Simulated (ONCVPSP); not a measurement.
## uranium, ONCV: configuration errors across variants

ONCVPSP 4.0.1 input, shortened (lines: element, Z, core and valence counts, functional; n l f; lmax; l rc ep ncon nbas qcut; lloc lpopt rc5 dvloc0; l nproj debl; icmod fcfact rcfact), PBE, scalar-relativistic:

```
  U 92.00   13    5        4      upf
    1    0    2.00
    2    0    2.00
    2    1    6.00
    3    0    2.00
    3    1    6.00
    3    2   10.00
    4    0    2.00
    4    1    6.00
    4    2   10.00
    4    3   14.00
    5    0    2.00
    5    1    6.00
    5    2   10.00
    5    3    3.00
    6    0    2.00
    6    1    6.00
    6    2    2.00
    7    0    1.00
    3
    0    2.35    0.00    4    7    5.50
    1    1.95    0.00    5   10    4.90
    2    3.80    0.00    4    9    3.80
    3    1.15    0.00    4    7    8.40
    3    5    1.15    0.00
    0    2    3.30
    1    2    1.60
    2    2    0.70
    3    0    3.00
    1    0.70    0.00
```

All-electron excitation energies from the reference (eV): (1) 5f3 6s2 6p6 6d1 7s2 -1.974; (2) 5f3 6s2 6p6 6d1 7s1 4.732; (3) 5f3 6s2 6p6 6d1 7s0 16.780; (4) 5f4 6s2 6p6 6d1 7s0 5.998.

2 further variants failed, have other tests or too few solved ones, and are left out.

A true bound ghost makes a file unfit for plane-wave use even where its test errors are small: the radial tests pick states by their node count and pass the ghost by.

Errors AE − PS in meV (a dash: test not solved or not reliable):

| change | (1) | (2) | (3) | (4) | bound ghosts | GHOST(+) flags above zero |
| --- | --- | --- | --- | --- | --- | --- |
| base | -2.7 | -3.7 | -7.0 | -98 | s, p | s, d |
| all radii but the core radius scaled by about 0.92 (s 2.16, p 1.80, d 3.50, f 1.06 bohr) | -2.7 | -4.3 | -8.0 | -103 | s, p | s, d |
| all radii but the core radius scaled by about 1.08 (s 2.54, p 2.10, d 4.10, f 1.24 bohr) | -2.2 | -2.3 | -4.9 | -95 | s, p, d | none |
| all radii but the core radius scaled by about 1.14 (s 2.68, p 2.22, d 4.34, f 1.32 bohr) | -2.5 | -1.2 | -2.5 | -101 | s, p, d | none |
| all radii but the core radius scaled by about 1.25 (s 2.94, p 2.44, d 4.76, f 1.44 bohr) | +2.0 | +4.5 | +4.9 | -103 | s, d, p | none |

Give the same row for: all radii but the core radius scaled by about 1.32 (s 3.10, p 2.56, d 5.00, f 1.52 bohr).

+3.5, +8.3, +12, -89; bound ghosts: s; GHOST(+) flags above zero: p, d.

Timing: 6 timed runs behind this took 5.2 to 6.1 s of wall time each (median 5.4 s), on one thread (processor not recorded).
